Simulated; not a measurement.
Calculated with an electronic-structure code (gas phase, PBE0-D4/def2-TZVP geometries, no zero-point term in ΔE). CCSD(T)/CBS adds triple-zeta CCSD(T) − MP2 to the extrapolated MP2 energy (def2 sets, frozen cores). Functionals use def2-TZVPP. B3LYP here is the variant with VWN-RPA as its local correlation; programs differ in this. One conformer a species, not always the lowest.

Consider the redistribution: `BOC[SiH2]Cl` + `N[SiH2]NCO` → `N[SiH2]N[SiH2]Cl` + `BOCCO`.

| level | ΔE (kcal/mol) | difference from CCSD(T)/CBS |
| --- | --- | --- |
| PBE-D4 | -22.1 | 3.5 |
| r2SCAN-D4 | -24.5 | 1.1 |
| PBE0-D4 | -23.6 | 2.0 |
| B3LYP-D4 | -24.2 | 1.4 |
| ωB97M-V | -24.7 | 0.9 |
| r2SCAN | -24.4 | 1.2 |
| PBE0 | -23.3 | 2.3 |
| B3LYP | -23.7 | 1.9 |
| HF/def2-TZVPP | -27.2 | -1.6 |
| MP2/def2-TZVPP | -26.0 | -0.4 |
| SCS-MP2/def2-TZVPP | -25.9 | -0.3 |
| CCSD(T)/def2-TZVPP | -25.2 | 0.4 |
| HF/def2-QZVPP | -27.4 | -1.8 |
| SCS-MP2/def2-QZVPP | -26.2 | -0.6 |
| HF/CBS(def2) | -27.4 | -1.8 |
| CCSD/CBS(def2) | -26.0 | -0.4 |
| CCSD(T)/CBS | -25.6 | 0 |

Largest T1 diagnostic among the species: 0.013.

From PBE to PBE0 (25 % exact exchange), in def2-TZVPP and without D4, ΔE moves by −1.5 kcal/mol. In def2-TZVPP, CCSD(T) changes the Hartree–Fock value by +2.0 kcal/mol (the triples alone add +0.3 kcal/mol) and MP2 changes it by +1.2 kcal/mol.

CCSD(T)/CBS has its own doubt, a few kJ/mol and more with outer-core shells, so smaller differences from it don't rank the levels.

Wall times of runs on species here (11 to 13 atoms): PBE-D4/def2-TZVPP single point (4 runs), 2.1 to 3.4 s each; B3LYP-D4/def2-TZVPP single point (4 runs), 4.1 to 7 s each; MP2/def2-QZVPP single point (4 runs), 18 to 45 s each; CCSD(T)/def2-TZVPP single point (4 runs), 2.1 to 5.4 min each. They ran on 4 threads of Arm Neoverse V1 or Arm Neoverse V2. The hosts were shared with other jobs. The program was a development build.
